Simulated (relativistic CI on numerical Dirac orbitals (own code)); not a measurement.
What each ingredient does to the levels of Hs XXV

Base calculation: Dirac-Coulomb-Breit CI, separate exchange-only KLI orbitals for each configuration, QED by a radiative potential, unscaled Slater integrals.

Configurations in the expansion (outside the closed core [Xe] 4f14 5d10): 5f4.6s2, 5f6, 5f5.6s, 5f4.6s.6p, 5f3.6s2.6p, 5f5.6p, 5f3.6s2.5g, 5f3.6s.6p2, 5f3.6s2.6d, 5f2.6s2.6p.6d, 5f3.6s2.7s, 5f3.6s2.7d, 5f3.6s2.8s, 5f2.6s2.6p2, 5f2.6s.6p3, 5f.6s2.6p3, 5f.6s2.5g.6p2, 5f.6s2.6p2.6d, 5f.6s2.6p2.7s. Double excitations out of closed p, d and f shells are left out; levels of such configurations are missing from the list, as are those of other unlisted configurations, and high levels can miss mixing partners.

Variants: (1) valence Slater integrals scaled by 0.9; (2) Breit term removed. Shifts of the energy above 5f4.6s2 5I_4, in cm⁻¹, for the lowest level and the first level of each name with at least 55 % of one term (blank where a level changes its place among those of its configuration and J or its character, or is not in the variant):

```
        Level      Base     Δ(1)     Δ(2)
 5f4.6s2 5I_4       0.0      0.0      0.0
 5f4.6s2 5I_5   34765.9  +1014.6  +1457.2
 5f4.6s2 5F_1   51417.5   -819.7  +1090.6
 5f4.6s2 5D_1   93610.2  -4627.5  +1115.2
 5f5.6s 7H°_4   96999.9  +3280.9  +6162.0
 5f5.6s 7F°_0  104528.6  +2650.0  +6086.5
 5f4.6s2 3P_1  107507.0  -1837.9  +2535.0
 5f5.6s 7H°_5  111704.6  +2883.5  +6689.9
 5f4.6s2 3M_9  112653.6  -2413.8  +3499.2
 5f4.6s2 3L_8  113172.8  -2295.0  +3399.2
 5f4.6s2 3I_6  118264.2  -2887.7  +3011.9
 5f5.6s 5F°_1  128098.9    -23.4  +5975.2
5f4.6s2 3M_10  130992.5  -3887.8  +3902.8
```

At this charge transitions that keep the count of f electrons are usually good to a few per cent. Terms inside the open d or f shell come out 10 to 20 % too wide with unscaled integrals. Levels that differ in their count of f electrons can be misplaced by several ten thousand cm⁻¹, since the correlation energy of f electrons is missing or only estimated; rates across such gaps can be off by orders of magnitude.

Ionisation energy from one configuration of each of the two ions, the ground ones as tabulated or assumed: base 596.465 eV; valence Slater integrals scaled by 0.9 596.341 eV.

LS names give the leading component of a level, which can be under half, so a name can repeat, a term be missing and a line seem to break the LS rules.

Timing: 3 timed runs behind this needed 9.5 to 11 s of wall time each, on one thread of Intel Xeon Platinum 8375C (Ice Lake). The hosts were shared with other jobs, which can slow a run.
